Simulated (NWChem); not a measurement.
Molecule: C2H3FO2Si; SMILES O=C1O[SiH2][C@H]1F

```xyz
9

O     -1.1984     1.7316    -0.1102
C     -0.6890     0.6766     0.0729
O     -1.2990    -0.5438    -0.0261
Si     0.1738    -1.4486    -0.0827
C      0.7604     0.2915     0.4268
F      1.7269     1.0066    -0.1928
H      0.5075    -1.9095    -1.4529
H      0.1918    -2.5497     0.9125
H      0.8754     0.3692     1.5250
```
Atoms are numbered in this order, from 1.

All runs: NWChem. Structure relaxed at the PBE0/def2-SVP level. Hybrids' shares of exact exchange are those that their runs print; pure functionals count as 0. The functionals differ in more than this share.

| row | share of exact exchange | highest occupied level (eV) |
|---|---|---|
| PBE/def2-TZVP | 0.00 | -6.72 |
| BLYP/def2-TZVP | 0.00 | -6.62 |
| TPSSh/def2-TZVP | 0.10 | -7.37 |
| B3LYP/def2-TZVP | 0.20 | withheld |
| PW6B95/def2-TZVP | 0.28 | -8.38 |

### Question
Fit a straight line of the last column on the one before it, predict the withheld value, and compare with the run.

### Answer

1. Means of the 4 shown rows: x = 0.095, y = -7.273. Slope Σ(x − x̄)(y − ȳ)/Σ(x − x̄)² = -0.3199/0.05230 = -6.116; intercept -6.691.
2. The shown rows scatter about the line by 0.052 (root mean square); the largest residual is +0.07, at BLYP/def2-TZVP.
3. At x = 0.20 (B3LYP/def2-TZVP; inside the shown range) the line gives -7.91.
4. The run gives -7.99, -0.08 from the line, 1.5 times the scatter.
